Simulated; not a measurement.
Born–Oppenheimer molecular dynamics of Cl2FGeH (5 atoms, charge 0, multiplicity 1). It goes on from the last frame of an earlier run, with new velocities.

Theory: RKS PBE0-D4/def2-SVP.

```yaml
ensemble: NVT, Langevin thermostat
time_step: 0.5 fs
steps_asked: 150
set_temperature: 500 K
friction: 0.02 /fs
seed: 156057
```

Frames 1 fs apart, positions in Å.

Velocities at 50 fs (Å/ps):

```
Ge -0.88 0.11 -0.55
H 27.89 15.28 41.45
Cl -4.29 2.78 1.11
Cl 6.15 2.49 0.32
F -5.60 -5.43 2.14
```

```xyz
5
Properties=species:S:1:pos:R:3 time_fs=50 energy_less_start_eV=0.103 T=530
Ge 0.004 0.064 0.016
H -0.057 0.075 1.500
Cl 1.992 -0.036 -0.738
Cl -0.984 1.981 -0.654
F -0.813 -1.345 -0.628
5
Properties=species:S:1:pos:R:3 time_fs=51 energy_less_start_eV=0.094 T=522
Ge 0.003 0.064 0.016
H -0.030 0.088 1.543
Cl 1.988 -0.033 -0.737
Cl -0.978 1.983 -0.654
F -0.818 -1.350 -0.626
5
Properties=species:S:1:pos:R:3 time_fs=52 energy_less_start_eV=0.118 T=425
Ge 0.002 0.064 0.016
H -0.005 0.100 1.584
Cl 1.984 -0.030 -0.736
Cl -0.971 1.984 -0.655
F -0.823 -1.355 -0.625
5
Properties=species:S:1:pos:R:3 time_fs=53 energy_less_start_eV=0.163 T=466
Ge 0.001 0.064 0.016
H 0.016 0.109 1.623
Cl 1.980 -0.029 -0.735
Cl -0.965 1.985 -0.656
F -0.829 -1.359 -0.624
5
Properties=species:S:1:pos:R:3 time_fs=54 energy_less_start_eV=0.220 T=520
Ge -0.001 0.064 0.017
H 0.036 0.121 1.657
Cl 1.976 -0.026 -0.732
Cl -0.957 1.985 -0.655
F -0.834 -1.363 -0.623
5
Properties=species:S:1:pos:R:3 time_fs=55 energy_less_start_eV=0.267 T=428
Ge -0.004 0.065 0.017
H 0.057 0.130 1.680
Cl 1.972 -0.024 -0.729
Cl -0.949 1.985 -0.654
F -0.838 -1.367 -0.623
5
Properties=species:S:1:pos:R:3 time_fs=56 energy_less_start_eV=0.276 T=446
Ge -0.006 0.066 0.018
H 0.076 0.137 1.682
Cl 1.968 -0.021 -0.726
Cl -0.940 1.984 -0.652
F -0.842 -1.369 -0.622
5
Properties=species:S:1:pos:R:3 time_fs=57 energy_less_start_eV=0.244 T=506
Ge -0.009 0.068 0.018
H 0.089 0.141 1.664
Cl 1.963 -0.018 -0.723
Cl -0.932 1.984 -0.650
F -0.847 -1.370 -0.620
5
Properties=species:S:1:pos:R:3 time_fs=58 energy_less_start_eV=0.196 T=554
Ge -0.012 0.069 0.019
H 0.098 0.144 1.633
Cl 1.958 -0.014 -0.722
Cl -0.923 1.983 -0.648
F -0.852 -1.370 -0.618
5
Properties=species:S:1:pos:R:3 time_fs=59 energy_less_start_eV=0.146 T=588
Ge -0.015 0.070 0.020
H 0.101 0.141 1.590
Cl 1.955 -0.010 -0.720
Cl -0.916 1.983 -0.644
F -0.858 -1.369 -0.616
5
Properties=species:S:1:pos:R:3 time_fs=60 energy_less_start_eV=0.116 T=677
Ge -0.018 0.070 0.021
H 0.097 0.134 1.538
Cl 1.952 -0.005 -0.719
Cl -0.909 1.983 -0.640
F -0.862 -1.367 -0.615
5
Properties=species:S:1:pos:R:3 time_fs=61 energy_less_start_eV=0.132 T=597
Ge -0.022 0.071 0.022
H 0.092 0.124 1.489
Cl 1.949 0.001 -0.717
Cl -0.902 1.981 -0.636
F -0.865 -1.364 -0.613
```

Of the whole run (75 fs, mean temperature of the second half 507 K): A run of 0.075 ps of so small a system gives no equilibrium averages.

The run took 8.8 min on 1 thread of Arm Neoverse V1 (shared host), peak memory 0.18 GiB.
